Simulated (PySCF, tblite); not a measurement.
Isomers of C5H12SSi2. Method: GFN2-xTB as coded in tblite; computed harmonic values from a numerical Hessian at the method's own geometry, unscaled. Errors from tens to a few hundred cm⁻¹ against measured bands are possible. Modes of hydrogen on silicon can be 10 to 20 % off. One conformer each.

Electronic energies: PBE0/pcSseg-1 single points on the GFN2-xTB geometries (PySCF, gas phase).

```csv
SMILES,"electronic energy, lowest = 0 (kcal/mol)"
C=C1CCCS[Si@@H]1[SiH3],1.5
[SiH3]C[C@@H]1C=CS[SiH2]C1,5.0
C#C[SiH2]S[Si@H](C)CC,0.0
C=C[Si]1([SiH2]SC)CC1,27.2
CC[SiH2]C#C[SiH2]SC,19.1
```

**Question.** How do GFN2-xTB zero-point energies change the relative energies?

**Answer.** 
```tsv
SMILES	ZPE (kcal/mol)	of it from modes above 1550 cm⁻¹	electronic (kcal/mol)	with ZPE, lowest = 0 (kcal/mol)	lowest mode (cm⁻¹)	rings
C#C[SiH2]S[Si@H](C)CC	92.8	52.2	0.0	0.0	31	0
C=C1CCCS[Si@@H]1[SiH3]	94.0	49.4	1.5	2.8	46	1
[SiH3]C[C@@H]1C=CS[SiH2]C1	92.5	48.5	5.0	4.7	40	1
CC[SiH2]C#C[SiH2]SC	91.5	50.6	19.1	17.8	5	0
C=C[Si]1([SiH2]SC)CC1	94.5	52.4	27.2	28.9	32	1
```

The zero-point energies span 3.0 kcal/mol, from `CC[SiH2]C#C[SiH2]SC` to `C=C[Si]1([SiH2]SC)CC1`. The order is unchanged.

**Question.** And how do the electronic energies of GFN2-xTB itself compare?

**Answer.** `C#C[SiH2]S[Si@H](C)CC` 22.3; `C=C1CCCS[Si@@H]1[SiH3]` 8.4; `[SiH3]C[C@@H]1C=CS[SiH2]C1` 0.0; `CC[SiH2]C#C[SiH2]SC` 34.1; `C=C[Si]1([SiH2]SC)CC1` 56.3 kcal/mol, lowest = 0. Against the energies above, taken from the same isomer `C#C[SiH2]S[Si@H](C)CC`, the largest difference is 27.3 kcal/mol.

**Question.** What do entropy and thermal enthalpy add at 298.15 K and 1 bar (rigid rotor, harmonic oscillator, one conformer each)?

**Answer.** 
| SMILES | point group | symmetry number | S (cal/(mol K)) | H − H(0) (kcal/mol) | ZPE + H − H(0) − TS (kcal/mol) |
| --- | --- | --- | --- | --- | --- |
| C#C[SiH2]S[Si@H](C)CC | C1 | 1 | 118.3 | 9.23 | 66.8 |
| C=C1CCCS[Si@@H]1[SiH3] | C1 | 1 | 104.9 | 7.69 | 70.4 |
| [SiH3]C[C@@H]1C=CS[SiH2]C1 | C1 | 1 | 102.7 | 7.42 | 69.3 |
| C=C[Si]1([SiH2]SC)CC1 | Cs | 1 | 115.1 | 8.69 | 68.9 |

Not tabulated: `CC[SiH2]C#C[SiH2]SC` (lowest mode only 4 cm⁻¹).

Wall times with 20 atoms in the input: PBE0/pcSseg-1 NMR shielding in PySCF (5 runs), 51 s to 2.5 min each. They ran on one thread of various Arm Neoverse and Intel Xeon processors. The times give a sense of scale. The hosts were shared, so the times are rough.
